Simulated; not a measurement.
A set of 12 reactions (group exchange), with CCSD(T)/CBS values in kJ/mol:

```tsv
reaction	ΔE
`BC#CC` + `N[SiH2]F` → `B[SiH](N)F` + `C#CC`	87.6
`C=C/C=C\C` + `CCC` → `C/C=C\CCC` + `C=C`	25.1
`C=CCCCCCCCCCC` + CH₄ → `C=CCCCCCCCC` + `CCC`	17.2
`CC[CH2][AlH][F]` + `CCF` → `F[CH2][AlH][F]` + `CCCC`	33.1
`C[S][Al]([Cl])[Cl]` + `CCCC` → `C[S][Al]([CH3])[Cl]` + `CCCCl`	164.7
`CBC(N)C#N` + CH₄ → `CBC(C)N` + `C#N`	36.2
`BNC(C)C` + `CCC(=N)N` → `BCC(=N)N` + `CNC(C)C`	188.7
`[F][Cd][O][SiH3]` + `F[CH2][InH2]` → `F[CH2][InH][SiH3]` + `[OH][Cd][F]`	69.6
`[BH2][AlH][S]C` + CH₄ → `[CH3][AlH][S]C` + BH₃	-20.4
`CCO[SiH2]C` + BH₃ → `B[SiH2]OCC` + CH₄	19.8
`SC[SiH2][SbH2]` + `CCC` → `C[CH](C)[SbH2]` + `[SiH3]CS`	65.0
`CCCCNC(C)C` + CH₃SH → `CCCCCS` + `CC(C)N`	-37.4
```

Gas-phase electronic energies from the program, PBE0-D4/def2-TZVP geometries. CCSD(T)/CBS adds triple-zeta CCSD(T) − MP2 to the extrapolated MP2 energy (def2 sets, frozen cores). This one scheme is used for every species. Double bonds are as drawn, so ΔE can hold a change between cis and trans. DFT in def2-TZVPP. B3LYP here is the variant with VWN-RPA as its local correlation; programs differ in this. Elements past krypton have def2 core potentials. For Cd, In, Sb outer-core shells are correlated without core-valence functions, which leaves a few kJ/mol of doubt a bond. One conformer a species, not always the lowest.

Q: Give the mean, mean absolute and largest difference (level minus CCSD(T)/CBS, kJ/mol) for: PBE-D4, r2SCAN-D4, B3LYP-D4, ωB97X-V, ωB97M-V, PBE, HF/def2-TZVPP, SCS-MP2/def2-TZVPP, CCSD/def2-TZVPP, CCSD(T)/def2-TZVPP, HF/def2-QZVPP, SCS-MP2/def2-QZVPP, HF/CBS(def2), MP2/CBS(def2). (Estimate.)

A: The calculation gave: 
```
             level  mean  mean absolute  largest
            PBE-D4  -0.3            8.6    -22.8
         r2SCAN-D4   3.0            5.1     11.2
          B3LYP-D4   2.1            4.2      9.2
           ωB97X-V   0.7            2.9      6.1
           ωB97M-V   1.1            3.0      6.2
               PBE  -0.2            9.9    -23.5
     HF/def2-TZVPP   5.8            8.9     35.8
SCS-MP2/def2-TZVPP   1.9            4.1     14.4
   CCSD/def2-TZVPP   0.9            1.9      9.4
CCSD(T)/def2-TZVPP   0.7            1.3      5.9
     HF/def2-QZVPP   5.9            9.1     37.0
SCS-MP2/def2-QZVPP   1.6            3.6     11.7
      HF/CBS(def2)   5.9            9.1     37.2
     MP2/CBS(def2)   1.5            3.7     -8.2
```

The largest T1 diagnostic in the set is 0.017, for `[OH][Cd][F]` (customary mark 0.02).

CCSD(T)/CBS is a level of theory with its own doubt, and the functionals carry their triple-zeta basis error, so these figures describe this set and don't rank the functionals.

Wall times of runs on species here (3 to 36 atoms): PBE-D4/def2-TZVPP single point (41 runs), 0.3 to 11 s each on 2 to 11 threads, plus one NVIDIA H100 GPU for 6 of the runs; CCSD(T)/def2-QZVPP single point (5 runs), 3.6 to 14 s each on 2 to 4 threads, plus one NVIDIA H100 GPU for one of the runs; wB97M-V/def2-TZVPP single point (41 runs), 0.9 to 34 s each on 2 to 11 threads, plus one NVIDIA H100 GPU for 6 of the runs; PBE0-D4/def2-TZVP vibrational analysis (28 runs), 1.7 s to 4.3 min each on 2 to 4 threads. They ran on various AMD EPYC, Arm Neoverse and Intel Xeon processors (where recorded). Some hosts and some GPUs were shared, and the program was a development build.
